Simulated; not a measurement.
A set of 12 reactions (ligand exchange), with CCSD(T)/CBS values in kJ/mol:

```
                                                                  reaction      ΔE
                      `CO[SiH2]OC` + `[SiH3]S` → `CO[SiH2]S[SiH3]` + CH₃OH    35.5
                           `SBBCl` + `OCC(F)(F)F` → `FC(F)(F)COBCl` + `BS`  -147.1
                                 `BO[SiH2]B` + `OBF` → `B[SiH2]OBF` + `BO`    -3.8
                `F[SiH](F)[O][GeH3]` + CH₃OH → `CO[SiH](F)[O][GeH3]` + H–F    38.7
                 `N[SiH](O)CCl` + `N[SiH2]S` → `N[SiH2]S[SiH](N)O` + `CCl`   -88.2
                                 `CB[SiH](O)S` + HCl → `CBCl` + `O[SiH2]S`  -131.4
         `CO[SiH2]C[SiH3]` + `OC[SiH2]O` → `OC[SiH2]O[SiH3]` + `CO[SiH2]C`  -104.0
`CC([SiH3])[TeH]` + `[NH2][SnH2][OH]` → `[OH][SnH2][NH][SiH3]` + `CC[TeH]`   -65.8
                  `[CH3][Al]1[CH2][O]1` + HCl → `[Cl][Al]1[CH2][O]1` + CH₄  -149.8
                                 `C[SiH2]B(C)C` + NH₃ → `C[SiH2]N` + `CBC`   -67.1
                                     `FB[AsH2]` + `BO` → `BOBF` + `[AsH3]`  -110.5
                  `[NH2][Sn][Br]` + `O[SiH3]` → `[NH2][Sn][O][SiH3]` + HBr    64.8
```

Isolated molecules relaxed with PBE0-D4/def2-TZVP; ΔE leaves out vibrations. CCSD(T)/CBS is the MP2 limit (def2-TZVPP, def2-QZVPP) plus CCSD(T) − MP2 in def2-TZVPP, frozen cores. This one scheme is used for every species. DFT in def2-TZVPP. B3LYP here is the variant with VWN-RPA as its local correlation; programs differ in this. def2 core potentials past Kr. For As, Br, Ge, Sn, Te outer-core shells are correlated without core-valence functions, which leaves a few kJ/mol of doubt a bond. Scalar relativity is left out up to krypton. One conformer a species, not always the lowest. Close contacts that the SMILES don't draw, and that count in the energies: S···B 2.13 Å in `CB[SiH](O)S`.

**Question.** Give the mean, mean absolute and largest difference (level minus CCSD(T)/CBS, kJ/mol) for: r2SCAN-D4, B3LYP-D4, ωB97M-V, B2PLYP, PBE, B3LYP, MP2/def2-TZVPP, SCS-MP2/def2-TZVPP, CCSD/def2-TZVPP, CCSD(T)/def2-TZVPP, HF/def2-QZVPP, MP2/def2-QZVPP, MP2/CBS(def2), CCSD/CBS(def2). (An estimate is asked.)

**Answer.** Computed: 
| level | mean | mean absolute | largest |
| --- | --- | --- | --- |
| r2SCAN-D4 | 1.1 | 2.9 | 8.2 |
| B3LYP-D4 | -0.9 | 2.1 | -4.8 |
| ωB97M-V | -0.2 | 2.3 | -4.8 |
| B2PLYP | -1.7 | 5.0 | -10.1 |
| PBE | 7.5 | 9.0 | 20.3 |
| B3LYP | -0.3 | 6.3 | -13.0 |
| MP2/def2-TZVPP | -2.0 | 2.3 | -7.6 |
| SCS-MP2/def2-TZVPP | -3.2 | 4.9 | -8.7 |
| CCSD/def2-TZVPP | -1.3 | 3.9 | -8.4 |
| CCSD(T)/def2-TZVPP | -0.2 | 1.7 | -5.0 |
| HF/def2-QZVPP | -10.8 | 21.3 | -64.9 |
| MP2/def2-QZVPP | -2.0 | 2.3 | -6.6 |
| MP2/CBS(def2) | -1.8 | 2.9 | -6.7 |
| CCSD/CBS(def2) | -1.0 | 3.0 | -9.4 |

The largest T1 diagnostic in the set is 0.016, for `[NH2][Sn][O][SiH3]` (customary mark 0.02).

CCSD(T)/CBS is a level of theory with its own doubt, and the functionals carry their triple-zeta basis error, so these figures describe this set and don't rank the functionals.

Wall-clock times of runs on species here (2 to 16 atoms): PBE0-D4/def2-TZVPP single point (45 runs), 0.15 to 15 s each on 2 to 4 threads, plus one NVIDIA H100 GPU for 4 of the runs; r2SCAN-D4/def2-TZVPP single point (45 runs), 0.5 to 29 s each on 2 to 4 threads, plus one NVIDIA H100 GPU for 4 of the runs; wB97M-V/def2-TZVPP single point (45 runs), 0.55 to 21 s each on 2 to 4 threads, plus one NVIDIA H100 GPU for 4 of the runs; CCSD(T)/def2-QZVPP single point (12 runs), 0.75 s to 2.5 min each on 2 threads, plus one NVIDIA H100 GPU for one of the runs; PBE0-D4/def2-TZVP relaxation (45 runs), 0.65 s to 3 min each on 2 to 4 threads, plus one NVIDIA H100 GPU for 4 of the runs; PBE0-D4/def2-TZVP vibrational analysis (36 runs), 1.2 s to 3.7 min each on 2 to 4 threads, plus one NVIDIA H100 GPU for one of the runs. They ran on various AMD EPYC, Arm Neoverse and Intel Xeon processors (where recorded). Some hosts and some GPUs were shared with other jobs. The program was a development build.
